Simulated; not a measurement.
Family: H-ended zinc-blende InSb [110] rods of face-fused cages. Isolated molecules, 0 K electronic values unless said otherwise. Each species was relaxed from one start; no search for lower structures was made at this level. In the def2 sets, heavy atoms carry core potentials.

Computed with PBE-D3(BJ)/def2-SVP.

| species | LUMO (eV) | HOMO (eV) |
|---|---|---|
| In7Sb7H20 rod of 2 cages | -2.74 | -5.64 |
| In11Sb11H28 rod of 4 cages | (withheld) | -5.23 |
| In15Sb15H36 rod of 6 cages | -3.60 | (withheld) |
| In19Sb19H44 rod of 8 cages | -3.84 | -4.77 |
| In23Sb23H52 rod of 10 cages | -4.04 | -4.60 |

Q: What belongs in the gaps?

A: 
- In11Sb11H28 rod of 4 cages, LUMO (eV): -3.26
- In15Sb15H36 rod of 6 cages, HOMO (eV): -4.97
